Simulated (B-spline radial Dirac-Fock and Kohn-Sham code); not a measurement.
# Total and shell-resolved photoionisation of Pa

System: the free protactinium atom in the configuration [Rn] 5f3 7s2 (an excited configuration).

Method: Dirac-Hartree-Slater photoionisation with all multipoles and Dirac-Fock thresholds. Computed with a radial atomic solver.

Computed thresholds (eV): K 112594.2, L1 21114.4, L2 20313.5, L3 16730.8, M1 5372.1, M2 5011.0, M3 4180.6, M4 3610.4, M5 3443.2, N1 1391.8, N2 1229.2, N3 1012.1, N4 751.7, N5 711.6, N6 367.6, N7 357.7, O1 312.8, O2 248.3, O3 198.6, O4 101.4, O5 93.99, O6 2.04, O7 1.50, P1 50.10, P2 29.99, P3 21.94, Q1 4.74.

```tsv
photon energy (eV)	total (b)	K (%)	L (%)	M (%)	N (%)	O (%)	P (%)	Q (%)
21.22	7.451e+06	–	–	–	–	98.6	–	1.4
68.2	6.079e+06	–	–	–	–	75.7	24.1	0.2
145	3.045e+06	–	–	–	–	92.1	7.8	0.2
193	792200	–	–	–	–	81.4	18.2	0.4
261	792000	–	–	–	–	88.2	11.5	0.3
1253.6	1.786e+06	–	–	–	89.8	9.6	0.6	0.0
1420	1.428e+06	–	–	–	89.4	9.9	0.6	0.0
1486.9	1.303e+06	–	–	–	89.2	10.1	0.6	0.0
2984.4	291500	–	–	–	86.0	13.0	1.0	0.0
6390	202900	–	–	76.2	19.7	3.7	0.3	0.0
8440	101400	–	–	76.0	19.7	3.9	0.4	0.0
9251.7	80460	–	–	75.9	19.7	4.0	0.4	0.0
12000	41500	–	–	75.7	19.6	4.1	0.5	0.0
12700	35860	–	–	75.7	19.6	4.2	0.5	0.0
59318.2	2470	–	75.3	18.4	4.9	1.2	0.2	0.0
200000	426.7	78.2	16.4	4.0	1.1	0.3	0.0	0.0
```
